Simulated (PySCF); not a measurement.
Isomers of C7H18AlP, from PBE0-D3(BJ)/def2-SVP geometry optimisation, gas phase (PySCF 2.14.0). One conformer each, no zero-point energy, no frequencies.

**Question.** Which is lower in electronic energy at this level?
A. `[CH3:1][CH:2]([CH3:3])[P@+:4]1([AlH3-:5])[CH2:6][C@H:7]([CH3:8])[CH2:9]1` with C1–C2–P4–Al5 -63°, C2–P4–C6–C7 -125°, P4–C6–C7–C8 147°, C6–C7–C9–P4 -22°, C2–P4–C9–C7 125°: A = 1342, B = 814.0, C = 643.2 MHz, dipole 6.08 D
B. `[CH3:1][CH2:2][C@@H:3]1[CH2:4][CH2:5][P@@+:6]([CH3:7])([AlH3-:8])[CH2:9]1` with C1–C2–C3–C4 -177°, C2–C3–C4–C5 -175°, C3–C4–C5–P6 38°, C4–C5–P6–C7 92°, C5–P6–C9–C3 -12°: A = 1690, B = 639.7, C = 573.9 MHz, dipole 6.47 D

**Answer.** B. That is `C1[P@+](C)([AlH3-])CC[C@H]1CC`, 17.0 kcal/mol below the other.

```
                         SMILES                                                              mapped SMILES      E (Eh)  relative (kcal/mol)  relative (kJ/mol)  dipole (D)
CC[C@@H]1CC[P@@+](C)([AlH3-])C1  [CH3:1][CH2:2][C@@H:3]1[CH2:4][CH2:5][P@@+:6]([CH3:7])([AlH3-:8])[CH2:9]1  -860.43716                  0.0                0.0        6.47
CC(C)[P@+]1([AlH3-])C[C@H](C)C1   [CH3:1][CH:2]([CH3:3])[P@+:4]1([AlH3-:5])[CH2:6][C@H:7]([CH3:8])[CH2:9]1  -860.41002                 17.0               71.3        6.08
```

As drawn, the higher has a four-membered ring, which the lower lacks.

Timing: of two timed runs behind this (PBE0-D3(BJ)/def2-SVP geometry optimisation; inputs of 27 atoms), the shorter took 5.6 min of wall time and the longer 8.9 min, on one thread of Arm Neoverse V1 or Intel Xeon Platinum 8488C. The hosts were shared with other jobs, which can slow a run.
